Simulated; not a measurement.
Values are calculated unless marked as measured or tabulated.
All-electron atom: As+ in [Ar] 3d10 4s1 4p2 5s1 (not the ground configuration). Level of theory: Dirac Kohn-Sham, PBEsol, spin-unpolarised, spherical densities, point nucleus; open shells fill j = l - 1/2 first (a radial shooting solver on a logarithmic mesh with Libxc functionals).

Unscreened Slater integrals over Kohn-Sham orbitals (cm^-1). Large and small components are both included. Empty in this configuration: 4p3/2.

\begin{tabular}{lr}
integral & value \\ \hline
F0(5s1/2,5s1/2) & 41581 \\
F0(5s1/2,4p1/2) & 51363 \\
G1(5s1/2,4p1/2) & 5066.1 \\
F0(5s1/2,4s1/2) & 52494 \\
G0(5s1/2,4s1/2) & 2922.8 \\
F0(5s1/2,3d5/2) & 56412 \\
G2(5s1/2,3d5/2) & 1664.1 \\
F0(5s1/2,4p3/2) & 51251 \\
G1(5s1/2,4p3/2) & 5254.5 \\
F0(4p1/2,4p1/2) & 92286 \\
F0(4p1/2,4s1/2) & 99630 \\
G1(4p1/2,4s1/2) & 66200 \\
F0(4p1/2,3d5/2) & 119820 \\
G3(4p1/2,3d5/2) & 8154.8 \\
F0(4p1/2,4p3/2) & 91570 \\
G2(4p1/2,4p3/2) & 48029 \\
F0(4s1/2,4s1/2) & 109330 \\
F0(4s1/2,3d5/2) & 138940 \\
G2(4s1/2,3d5/2) & 13257 \\
F0(4s1/2,4p3/2) & 98697 \\
G1(4s1/2,4p3/2) & 64962 \\
F0(3d5/2,3d5/2) & 299360 \\
F2(3d5/2,3d5/2) & 140930 \\
F4(3d5/2,3d5/2) & 88159 \\
F0(3d5/2,4p3/2) & 118130 \\
F2(3d5/2,4p3/2) & 24414 \\
G1(3d5/2,4p3/2) & 8792.9 \\
G3(3d5/2,4p3/2) & 7836.6 \\
F0(4p3/2,4p3/2) & 90874 \\
F2(4p3/2,4p3/2) & 47699 \\
\end{tabular}

Run time: the run behind this needed 0.1 s (wall time) on one thread (processor not recorded).
